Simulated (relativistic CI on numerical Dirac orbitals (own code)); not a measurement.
**Crystal-field levels of Bk2+, 5f9**

Calculated by Dirac-Coulomb-Breit CI, orbitals from a KLI potential per configuration, a model potential for QED, valence Slater integrals scaled by 0.7, one configuration in a parametric crystal field (own radial code).

Field parameters in Wybourne normalisation; cubic f-shell fields have B⁴₄ = √(5/14) B⁴₀ and B⁶₄ = −√(7/2) B⁶₀. The field is a parameter set, without covalency.

S and J are read from ⟨S²⟩ = S(S + 1) and ⟨J²⟩ = J(J + 1) of each level; they are not fictitious spins.

D3h, B20 = 630, B40 = -250, B60 = -870, B66 = 230 cm⁻¹, the lowest 16 levels:

| E (cm⁻¹) | Degeneracy | S | J |
| --- | --- | --- | --- |
| 0.0 | 2 | 2.18 | 7.50 |
| 93.7 | 2 | 2.17 | 7.50 |
| 114 | 2 | 2.17 | 7.50 |
| 139 | 2 | 2.17 | 7.50 |
| 182 | 2 | 2.18 | 7.50 |
| 245 | 2 | 2.17 | 7.50 |
| 297 | 2 | 2.17 | 7.50 |
| 328 | 2 | 2.16 | 7.50 |
| 5600 | 2 | 1.78 | 4.58 |
| 5629 | 2 | 1.76 | 4.50 |
| 5708 | 2 | 1.78 | 4.55 |
| 5730 | 2 | 1.79 | 4.61 |
| 5755 | 2 | 1.80 | 4.63 |
| 5923 | 2 | 2.05 | 5.51 |
| 5975 | 2 | 2.04 | 5.43 |
| 6025 | 2 | 2.05 | 5.47 |

Principal g values of the ground doublet: 0.00, 0.00, 19.17.

Oh, B40 = 730, B60 = 390 cm⁻¹, the lowest 10 levels:

| E (cm⁻¹) | Degeneracy | Irrep | S | J |
| --- | --- | --- | --- | --- |
| 0.0 | 2 | Γ6 | 2.17 | 7.50 |
| 19.1 | 4 | Γ8 | 2.17 | 7.50 |
| 57.8 | 2 | Γ7 | 2.18 | 7.50 |
| 159 | 4 | Γ8 | 2.17 | 7.50 |
| 185 | 4 | Γ8 | 2.17 | 7.50 |
| 5518 | 4 | Γ8 | 1.78 | 4.55 |
| 5673 | 2 | Γ6 | 1.77 | 4.53 |
| 5703 | 4 | Γ8 | 1.77 | 4.52 |
| 5864 | 4 | Γ8 | 2.04 | 5.47 |
| 5896 | 2 | Γ6 | 2.04 | 5.48 |

Principal g values of the ground doublet: 6.39, 6.39, 6.39.

The next free-ion level lies 5534 cm⁻¹ above the lowest; the field splits the ground level into components whose J stays near 15/2 as long as their spread is small against that gap.

Levels of this model without a field, named by their leading LS term (the scale mimics covalency, so terms lie below those of the real free ion): 6H°_15/2 0, 4F°_9/2 5534, 6F°_11/2 5836, 6H°_13/2 6722, 6F°_11/2 9864, 4D°_3/2 9995, 6H°_9/2 10849, 6F°_7/2 11336 cm⁻¹.
